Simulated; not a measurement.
Results at the PBE0-D4/def2-TZVP geometry: LUMO energy (PBE0/def2-TZVPP) -0.43 eV; LUMO energy (PBE/def2-TZVPP) -1.27 eV; HOMO energy (ωB97M-V/def2-TZVPP) -11.02 eV.

Each molecule was computed in one conformer, which needn't be the lowest.

Q: Which molecule gave them?
A. `C=C=C(C)OC`
B. `CN[SiH](O)O`
C. `[CH3][Al]([F])[O][GeH3]`
D. `C[Si@H]1N[C@@H]1[GaH2]`

A: C. The others give `C[Si@H]1N[C@@H]1[GaH2]`: -1.05, -1.84, -8.33; `CN[SiH](O)O`: 0.88, 0.01, -9.39; `C=C=C(C)OC`: 0.20, -0.84, -8.70.

Wall times of runs on species here: PBE0-D4/def2-TZVP relaxation (4 runs), 30 s to 2.4 min each. They ran on 2 to 4 threads of various AMD EPYC, Arm Neoverse and Intel Xeon processors, plus one NVIDIA H100 GPU for one of the runs. Shared hosts and GPUs; development build.
